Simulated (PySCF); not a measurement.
# SMILES C[C@@]1(C(F)(F)F)S[C@H]1C#N, C₅H₄F₃NS

Geometry (Å), atoms numbered from 1 in this order:
```xyz
14

C     0.3827   -0.4989    1.3022
C    -0.2382    0.2142    0.1271
C    -1.5826   -0.3664   -0.2743
F    -2.4657   -0.3299    0.7285
F    -1.4582   -1.6579   -0.6301
F    -2.1401    0.2597   -1.3152
S    -0.1248    2.0159    0.0515
C     0.6143    0.7214   -0.9973
C     2.0261    0.5584   -0.9237
N     3.1605    0.4344   -0.8581
H     0.5754   -1.5407    1.0455
H     1.3229   -0.0236    1.5717
H    -0.2890   -0.4668    2.1584
H     0.2160    0.6797   -2.0084
```

Level of theory: GIAO BHandHLYP/6-31G* magnetisability, rotational g tensor and spin-rotation constants, non-relativistic, gas phase in PySCF. Geometry: GFN2-xTB.

(1) Give the nuclear spin-rotation constants along the inertial axes (H = +C I·J) beside the isotropic shieldings.

## Answers

(1) Rotational constants 1.9073, 0.8529, 0.7785 GHz. A star marks the isotopologue with that one atom substituted, in its own axes.
```
atom  isotope  Caa (kHz)  Cbb (kHz)  Ccc (kHz)  mean (kHz)  σ (ppm)
  F4      19F      1.926      0.760      0.887       1.191    294.0
  F5      19F      2.497      0.719      0.734       1.316    290.9
  F6      19F      2.503      0.769      0.537       1.270    301.9
 N10      14N      0.117      0.149      0.155       0.140     -4.3
 H11       1H     -0.217      0.015     -0.084      -0.095     30.4
 H12       1H     -0.003     -0.103     -0.073      -0.060     31.0
 H13       1H     -0.116     -0.095     -0.024      -0.079     30.3
 H14       1H     -0.191     -0.101      0.012      -0.093     29.4
  C1     13C*      0.250      0.105      0.103       0.152    176.9
  C2     13C*      0.340      0.139      0.126       0.202    150.5
  C3     13C*      0.521      0.237      0.219       0.326     74.8
  S7     33S*      0.185      0.350      0.093       0.209    602.5
  C8     13C*      0.246      0.107      0.105       0.152    175.0
  C9     13C*      0.123      0.277      0.304       0.234     89.7
```
For the geometry as given, no vibrational averaging.

Timing: the PySCF run behind this (14 atoms in its input) needed 29 s on one thread of Arm Neoverse V2, with a peak memory of 0.77 GiB. The host was shared with other jobs.
